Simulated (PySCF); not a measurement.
H4O4Ti, singlet, geometry from GFN2-xTB (such geometries of metal compounds can be far from the true shape). Base run: PySCF with B3LYP/STO-3G.

Geometry (Å):
```xyz
9

Ti     0.0000     0.0000     0.0000
O      1.2454    -0.5825    -1.0557
H      2.1859    -0.3841    -1.0491
O      0.7013     0.2750     1.5613
H      0.4278     0.8900     2.2475
O     -0.6832     1.4934    -0.5550
H     -1.4136     1.6354    -1.1635
O     -1.2635    -1.1858     0.0494
H     -1.2002    -2.1412    -0.0349
```
Charge 0, spin multiplicity 1.
All else is at PySCF's defaults.
Base energy -1140.09079 Eh.

Variants of this job, named by their change:

```json
[
 {"change": "base", "ΔE vs base (kcal/mol)": "0.000", "<S^2>": "0.000", "SCF cycles": "8", "dipole (D)": "0.00"},
 {"change": "charge = -1; multiplicity = 2", "ΔE vs base (kcal/mol)": "198.6", "<S^2>": "0.752", "SCF cycles": "10", "dipole (D)": "-"},
 {"change": "charge = 1; multiplicity = 2", "ΔE vs base (kcal/mol)": "158.1", "<S^2>": "0.764", "SCF cycles": "15", "dipole (D)": "-"},
 {"change": "charge = 0; multiplicity = 5; reference = restricted open-shell", "ΔE vs base (kcal/mol)": "(withheld)", "<S^2>": "6.000", "SCF cycles": "23", "dipole (D)": "0.00"},
 {"change": "charge = 0; multiplicity = 5", "ΔE vs base (kcal/mol)": "406.1", "<S^2>": "6.017", "SCF cycles": "19", "dipole (D)": "0.00"},
 {"change": "charge = 0; multiplicity = 3", "ΔE vs base (kcal/mol)": "187.0", "<S^2>": "2.007", "SCF cycles": "16", "dipole (D)": "0.12"},
 {"change": "reference = unrestricted", "ΔE vs base (kcal/mol)": "0.000", "<S^2>": "0.000", "SCF cycles": "8", "dipole (D)": "0.00"},
 {"change": "charge = 2; multiplicity = 1", "ΔE vs base (kcal/mol)": "513.8", "<S^2>": "0.000", "SCF cycles": "15", "dipole (D)": "-"},
 {"change": "charge = 1; multiplicity = 4", "ΔE vs base (kcal/mol)": "337.8", "<S^2>": "3.772", "SCF cycles": "14", "dipole (D)": "-"},
 {"change": "charge = -1; multiplicity = 2; reference = restricted open-shell", "ΔE vs base (kcal/mol)": "(withheld)", "<S^2>": "0.750", "SCF cycles": "9", "dipole (D)": "-"}
]
```

Problem. What belongs in the gaps?

Solution. 
- charge = 0; multiplicity = 5; reference = restricted open-shell, ΔE vs base (kcal/mol): 408.5
- charge = -1; multiplicity = 2; reference = restricted open-shell, ΔE vs base (kcal/mol): 198.9

Open shells are given as the SCF converged; they aren't shown to be the lowest states, and a large step between rows can be another state.

All states are at the same geometry, so the differences are vertical. Another spin state of an ion may lie lower. Anions depend strongly on diffuse functions, and one that lies above the neutral species isn't bound at this level. A row whose <S^2> is well above S(S+1) is a mixture of spin states.
